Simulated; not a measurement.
The numbers below are computed, except where a source is named.
Problem. These are the eigenvalues of the occupied orbitals of an atom or ion with whole-number occupations (eV). Level of theory: scalar-relativistic Kohn-Sham, r2SCAN, spin-polarised, spherical densities, finite nucleus; meta-GGA in the generalised Kohn-Sham scheme; Fermi nuclear charge, rms radius of each element as measured or else 0.836 A^(1/3) + 0.57 fm (a radial shooting solver on a logarithmic mesh with Libxc functionals).

orbital  eigenvalue
1s up     -129048.0
1s down   -129048.0
2s up     -24741.04
2s down   -24740.65
2p up     -20280.48
2p down   -20280.15
3s up     -6507.692
3s down   -6507.611
3p up     -5277.896
3p down   -5277.789
3d up     -4275.633
3d down   -4275.380
4s up     -1863.228
4s down   -1862.957
4p up     -1460.401
4p down   -1460.202
4d up     -1076.827
4d down   -1076.565
4f up     -680.4418
4f down   -680.1286
5s up     -578.4933
5s down   -576.9999
5p up     -448.5660
5p down   -446.8190
5d up     -314.8176
5d down   -313.1082
6s up     -222.4227
6s down   -221.9397
6p up     -180.0842
6p down   -179.8624

Which element is it, and in what charge state? The configuration may be excited. Open shells, if any, are filled with parallel spins first.

Solution. Z = 96, curium, charge +11: Cm11+ in [Xe] 4f14 5d9 6s2 6p6. The list shows which subshells hold electrons but not how many an open one holds; the 1s level, -4742.4 hartree, gives Z - s = 97.4 by -(Z - s)^2/2, which with screening and relativity narrows Z to a few neighbours, and the depths of the outer levels then fix element, charge and occupations together.

The calculation behind this needed 0.21 s of wall time on one thread (processor not recorded).
